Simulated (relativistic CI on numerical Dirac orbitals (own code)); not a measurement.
**Db XCIV: sensitivity of the levels to the model**

Base calculation: Dirac-Coulomb-Breit CI, separate exchange-only KLI orbitals for each configuration, a model potential for QED, unscaled Slater integrals.

Configuration list (outside the closed core [Ne]): 3s2, 3s.3p, 3p2, 3s.3d, 3d2, 3p.3d, 3p.4s, 3s.4s, 3d.4s, 3s.4p, 3s.4d, 3s.4f, 3s.5s, 3s.5p, 4s2, 3s.5d, 3s.5f, 3s.5g, 3s.6s, 3s.6p, 3s.6d. Levels of other configurations are missing.

The lowest level and the first level of each name with at least 55 % of one term (blank where a level has no safe partner in the second run):

| Level | Base (eV) | Shift (eV) |
| --- | --- | --- |
| 3s2 1S_0 | 0.00 | 0.00 |
| 3s.3p 3P°_0 | 252.59 | -4.12 |
| 3s.3p 3P°_1 | 279.33 | -3.43 |
| 3p2 3P_0 | 596.42 | -7.29 |
| 3s.3p 3P°_2 | 2382.72 | -4.25 |
| 3s.3p 1P°_1 | 2441.05 | -2.03 |
| 3p2 3P_1 | 2700.87 | -4.13 |
| 3s.3d 3D_1 | 2715.00 | -4.96 |
| 3p.3d 3F°_2 | 2982.54 | -4.83 |
| 3s.3d 3D_3 | 3127.33 | -4.75 |
| 3s.3d 1D_2 | 3153.88 | -7.23 |
| 3p2 3P_2 | 4841.11 | -4.61 |
| 3p2 1S_0 | 4872.78 | -2.17 |
| 3p.3d 3P°_1 | 5154.06 | -5.08 |
| 3p.3d 3P°_0 | 5154.48 | -5.10 |
| 3d2 3F_2 | 5453.05 | -5.18 |
| 3d2 3P_0 | 5497.25 | -6.57 |
| 3p.3d 3F°_4 | 5533.34 | -4.75 |
| 3p.3d 3D°_3 | 5577.60 | -4.61 |
| 3p.3d 1P°_1 | 5598.32 | -5.97 |
| 3d2 3F_3 | 5859.52 | -4.86 |
| 3d2 1G_4 | 5881.35 | -4.86 |

At this charge energies of transitions that change n are usually good to better than 1 %, and those within a shell (Δn = 0) to a few per cent.

Problem. One thing was changed in a second run, which moved the levels as shown. Which?
A. QED terms removed
B. one mean potential for all configurations
C. Breit term removed
D. configuration mixing switched off

Solution. D. Configuration mixing switched off. Without mixing, levels that were pushed by configurations of the same parity and J return to their single-configuration places.

LS names give the leading component of a level, which can be under half, so a name can repeat, a term be missing and a line seem to break the LS rules.

Of two timed runs behind this, the shorter took 0.87 s of wall time and the longer 0.9 s, on one thread (processor not recorded).
